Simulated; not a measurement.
System: NO, net charge -1, triplet state. 
Coordinates optimised at B3LYP-D3(BJ)/def2-TZVP:
SMILES: [N][O-]
```xyz
2

N      0.0000     0.0000    -0.6755
O      0.0000     0.0000     0.5911
```
Charge -1, spin multiplicity 3.

Computed values are from the program. Cores are frozen in MP2, double hybrids, RPA and coupled cluster. Open shells: UHF or UKS. Spin-orbit coupling is left out. Non-relativistic. Basis-set limits of correlation are two-point, X^-3; Hartree-Fock from the larger set.

Q: What is the zero-point energy at B3LYP-D3(BJ)/def2-TZVP, harmonic?

A: 8.6 kJ/mol.

Q: What is the T1 diagnostic at CCSD/cc-pV5Z?

A: 0.027.

Q: What is the total energy at CCSD(T)/CBS(aug-cc-pVTZ,aug-cc-pVQZ)?

A: -129.7759 Eh.
